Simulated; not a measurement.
These are the eigenvalues of the occupied orbitals of an atom or ion with whole-number occupations (hartree). Method: non-relativistic Kohn-Sham, PBE, spin-polarised, spherical densities, point nucleus; computed with a radial shooting solver on a logarithmic mesh with Libxc functionals.

1s up: -3367.773
1s down: -3367.771
2s up: -580.2852
2s down: -580.2846
2p up: -560.5457
2p down: -560.5445
3s up: -145.5865
3s down: -145.5857
3p up: -136.0365
3p down: -136.0354
3d up: -118.2019
3d down: -118.2009
4s up: -37.45272
4s down: -37.45111
4p up: -33.12801
4p down: -33.12627
4d up: -25.09368
4d down: -25.09186
4f up: -14.04794
4f down: -14.04605
5s up: -9.97803
5s down: -9.97315
5p up: -8.37631
5p down: -8.37091
5d up: -5.62326
5d down: -5.61477
6s up: -3.57636
6s down: -3.53373
6p up: -3.07243

Which element is it, and in what charge state? The configuration may be excited. Open shells, if any, are filled with parallel spins first.

Answer. Z = 88, radium, charge +7: Ra7+ in [Hg] 6p1. The list shows which subshells hold electrons but not how many an open one holds; the 1s level, -3367.8 hartree, gives Z - s = 82.1 by -(Z - s)^2/2, which with screening narrows Z to a few neighbours, and the depths of the outer levels then fix element, charge and occupations together.

The run behind this needed 0.22 s (wall time) on one thread (processor not recorded).
